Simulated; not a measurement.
`C[CH2][AlH][CH3]` + CH₃SH → `[CH3][AlH][S]C` + `CC` at 600 K and 1 bar (ligand exchange at the Al–C bond).

Calculated with an electronic-structure code (gas phase, PBE0-D4/def2-TZVP geometries, no zero-point term in ΔE). CBS: MP2 limit from def2 TZ/QZ plus the TZ coupled-cluster correction, frozen cores. This one scheme is used for every species. One conformer a species, not always the lowest.

```tsv
species	CCSD(T)/CBS energy (Eh)	H − E (kJ/mol)	S (J/(mol·K))
`C[CH2][AlH][CH3]`	-361.58986	345.6	459.1
CH₃SH	-438.22835	152.3	296.8
`[CH3][AlH][S]C`	-720.14936	277.8	455.5
`CC`	-79.71954	228.8	274.9
```

H − E and S are ideal-gas, rigid-rotor, harmonic terms from PBE0-D4/def2-TZVP, for one conformer and one mirror image of each species. 1 Eh = 2625.50 kJ/mol, R = 8.31446 J/(mol·K).

Task: By hand: ΔE, ΔH, ΔS and ΔG.

Result: ΔE = (-720.14936) + (-79.71954) − (-361.58986) − (-438.22835) = -0.05069 Eh = -133.1 kJ/mol. Δ(H − E) = 277.8 + 228.8 − 345.6 − 152.3 = 8.7, so ΔH = -124.4 kJ/mol. ΔS = 455.5 + 274.9 − 459.1 − 296.8 = -25.5 J/(mol·K). ΔG = -124.4 − 600 × (-25.5)/1000 = -109.1 kJ/mol.

Task: By hand: the equilibrium constant, and the temperature at which ΔG would vanish if ΔH and ΔS stayed fixed.

Result: log₁₀ K = −ΔG/(RT ln 10) = 9.5. ΔG = 0 at ΔH/ΔS = 4878 K, far beyond where these terms or the molecules hold.

ΔH outweighs TΔS. A doubt of 5 kJ/mol in ΔE shifts log₁₀ K by 0.4 here. Other conformers and mirror images would add mixing entropy, several J/(mol·K) or more a flexible species. Modes under 60 cm⁻¹, often nearly free rotors, make the harmonic entropy too high. These are equilibria of isolated gas molecules and say nothing of rates. Largest T1 diagnostic: 0.010 (customary marks: 0.02 for closed shells, 0.045 for open ones).

Wall-clock times of runs on species here (6 to 13 atoms): PBE0-D4/def2-TZVP relaxation (4 runs), 2.7 s to 2 min each; PBE0-D4/def2-TZVP vibrational analysis (4 runs), 7.5 s to 4.1 min each. They ran on 2 to 4 threads of Intel Xeon 6975P-C or Intel Xeon at 2.8 GHz (where recorded). Some hosts were shared, so the times are rough. The program was a development build.
